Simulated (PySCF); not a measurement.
What settings do to a single point of [Dy(H2O)2]3+

The sound run of [Dy(H2O)2]3+ (singlet in the valence; each metal's 4f electrons, 9 of them, lie in its core potential, out of spins and levels) uses PySCF 2.14.0, RKS TPSS, Dy lcecp-1-SVP with ECP55, O def2-SVP, H def2-SVP; non-relativistic Hamiltonian with scalar-relativistic core potentials where named; density fitting; no spin-orbit coupling, grid (50, 194), threshold 1e-8 Eh and 55 cycles, at the relaxed geometry:

```xyz
7

Dy    1.0438    0.1743   -0.0065
O    -0.1641    0.0345    1.8495
H     0.1269    0.2374    2.7898
H    -1.1189   -0.2513    1.9693
O    -0.1684   -0.0840   -1.8482
H     0.1277   -0.4545   -2.7345
H    -1.1273    0.1597   -2.0193
```

There Dy1 has a Mulliken charge of 2.16 e and the dipole about the centre of mass is 3.35 D. Each run below changes one thing and starts from free metal ions and neutral atoms unless it says otherwise; with 55 cycles, smearing, a level shift and second-order steps follow where DIIS fails, and their cycles count. Energy shifts count from the sound run. On f atoms grids over 110 angular points are at least (60, 302).

| change | outcome | cycles | energy shift (eV) | largest force component (eV/Å) | charge on Dy1 (e) | dipole about the centre of mass (D) |
| --- | --- | --- | --- | --- | --- | --- |
| grid (99, 590) | converged | 10 | -0.0026 | 0.02 | 2.16 | 3.35 |
| all coordinates × 1.05 | converged | 11 | 0.33 | 1.75 | 2.20 | 3.40 |
| start from the bare core Hamiltonian, limit 82 cycles | converged | 12 | 0.0000 | 0.01 | 2.16 | 3.35 |
| cycle limit 5 | not converged | 5 | – | – | – | – |

(1) How does the run with this change end: threshold 1e-06?

Forces carry noise of the integration grid, about 0.01 to 0.03 eV/Å.

No frequency check is given that shows the relaxed geometry to be a minimum. An lcecp potential fixes the number of 4f electrons, so in runs with it no electron can move into or out of that shell.

## Answers

(1) outcome converged, cycles 9, energy shift (eV) 0.0000, largest force component (eV/Å) 0.01, charge on Dy1 (e) 2.16, dipole about the centre of mass (D) 3.35.

Timing: 7 timed runs behind this (inputs of 7 atoms; 1 unconverged or failed) lasted 1.2 to 97 s of wall time each (median 3.9 s), on 2 threads of Arm Neoverse V2. The hosts were shared, so the times are rough.
